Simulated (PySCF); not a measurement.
Isomers of C6H10OSi, one GFN2-xTB conformer each. Single-point energies are computed at PBE0/pcSseg-1 (PySCF, gas phase, no added dispersion term), electronic only.

Problem. Rank them by PBE0/pcSseg-1 energy, lowest first (kcal/mol).
A. `[CH:1]#[C:2][C@H:3]([CH3:4])[C:5](=[O:6])[CH2:7][SiH3:8]` with C2–C3–C5–O6 164°, C3–C5–C7–Si8 95°
B. `[CH2:1]=[CH:2]/[CH:3]=[CH:4]\[CH:5]=[CH:6]/[O:7][SiH3:8]` with C1–C2–C3–C4 180°, C3–C4–C5–C6 180°, C5–C6–O7–Si8 180°
C. `[CH:1]#[C:2][CH2:3][C@H:4]1[CH2:5][CH2:6][O:7][SiH2:8]1` with C2–C3–C4–C5 64°, C3–C4–C5–C6 160°, C4–C5–C6–O7 -39°, C5–C6–O7–Si8 24°, C6–O7–Si8–C4 -2°
D. `[CH3:1][CH2:2][c:3]1[cH:4][cH:5][o:6][c:7]1[SiH3:8]` with C1–C2–C3–C4 -95°
E. `[CH3:1][CH2:2][c:3]1[cH:4][o:5][c:6]([SiH3:7])[cH:8]1` with C1–C2–C3–C4 91°
F. `[CH3:1][O:2][Si:3]1([CH3:4])[CH:5]=[CH:6][CH:7]=[CH:8]1` with C1–O2–Si3–C4 180°
G. `[CH3:1][O:2][C:3]1=[CH:4][C:5]([CH3:6])=[CH:7][SiH2:8]1` with C1–O2–C3–C4 0°
H. `[CH:1]#[C:2][C@@H:3]1[SiH2:4][O:5][CH2:6][C@H:7]1[CH3:8]` with C2–C3–Si4–O5 -142°, C3–Si4–O5–C6 -1°, Si4–O5–C6–C7 23°, O5–C6–C7–C8 -162°
I. `[CH2:1]=[CH:2]/[CH:3]=[CH:4]/[CH:5]=[CH:6]/[O:7][SiH3:8]` with C1–C2–C3–C4 180°, C3–C4–C5–C6 180°, C5–C6–O7–Si8 180°

Solution. F (0.0), E (18.8), D (19.3), H (29.9), I (30.6), B (31.6), C (33.7), G (33.8), A (53.9).

As drawn, the lowest has an Si–O bond and a C=C bond outside aromatic rings, which the highest lacks; the highest has a C=O bond and a C≡C bond, which the lowest lacks. Neighbours under 2.5 kcal/mol apart (CCc1coc([SiH3])c1 and CCc1ccoc1[SiH3]; C#C[C@@H]1[SiH2]OC[C@H]1C and C=C/C=C/C=C/O[SiH3]; C=C/C=C/C=C/O[SiH3] and C=C/C=C\C=C/O[SiH3]; C=C/C=C\C=C/O[SiH3] and C#CC[C@H]1CCO[SiH2]1; others) can change places with a better method, another conformer or zero-point energy. C=C/C=C/C=C/O[SiH3] and C=C/C=C\C=C/O[SiH3] are stereoisomers, 1.0 kcal/mol apart in the conformers taken. GFN2-xTB itself gives, in the same order: 22.0, 0.7, 0.0, 7.0, 7.6, 10.1, 10.1, 31.4, 46.2. GFN2-xTB puts CCc1ccoc1[SiH3] lowest instead; measured from each level's own lowest isomer, the values differ by up to 23.6 kcal/mol (C#CC[C@H]1CCO[SiH2]1: 10.1 against 33.7).

Problem. Which frontier levels, dipoles and rotational constants go with these structures?

Solution. 
```tsv
SMILES	HOMO (eV, PBE0/pcSseg-1)	LUMO (eV)	dipole (D)	A, B, C (MHz)
CO[Si]1(C)C=CC=C1	-6.61	-1.60	0.85	2289, 1504, 1228
CCc1coc([SiH3])c1	-6.52	-0.11	1.26	4796, 846.8, 770.6
CCc1ccoc1[SiH3]	-6.51	-0.09	1.16	1888, 1735, 980.3
C#C[C@@H]1[SiH2]OC[C@H]1C	-7.28	0.47	1.11	2274, 1624, 1017
C=C/C=C/C=C/O[SiH3]	-5.76	-1.12	1.82	18252, 416.4, 409.0
C=C/C=C\C=C/O[SiH3]	-5.81	-1.12	1.79	10045, 507.2, 485.4
C#CC[C@H]1CCO[SiH2]1	-7.73	0.36	0.90	3867, 1025, 850.2
COC1=CC(C)=C[SiH2]1	-5.84	-0.89	1.70	2526, 1340, 894.4
C#C[C@H](C)C(=O)C[SiH3]	-7.19	-0.71	2.32	1963, 1452, 1014
```

Cost: 9 timed runs behind this (PBE0/pcSseg-1 NMR shielding; inputs of 18 atoms) took 22 to 81 s of wall time each (median 30 s), on one thread of various AMD EPYC, Arm Neoverse and Intel Xeon processors (where recorded). Some hosts were shared with other jobs.
